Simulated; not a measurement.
The numbers below are computed, except where a source is named.
All-electron atom: Fl in [Rn] 5f14 6d10 7p4 (a chosen configuration; the ground configuration is not known). Level of theory: non-relativistic Kohn-Sham, PBE, spin-polarised, spherical densities, point nucleus; open shells are filled with parallel spins first (spin-orbit coupling, left out, can overturn this in heavy ions); relativity is left out, which matters for an element this heavy (a radial shooting solver on a logarithmic mesh with Libxc functionals).

X-ray form factor f0, the Fourier transform of the density (f0(0) = 114):

sin(theta)/lambda (1/angstrom)  f0 (electrons)
0.05                                   112.119
0.1                                    107.648
0.15                                   102.366
0.2                                     97.022
0.25                                    91.740
0.3                                     86.585
0.4                                     77.111
0.5                                     69.170
0.6                                     62.624
0.8                                     52.231
1                                       44.181
1.25                                    36.858
1.5                                     31.753
2                                       24.102

Run time: the run behind this needed 0.27 s of wall time on one thread (processor not recorded).
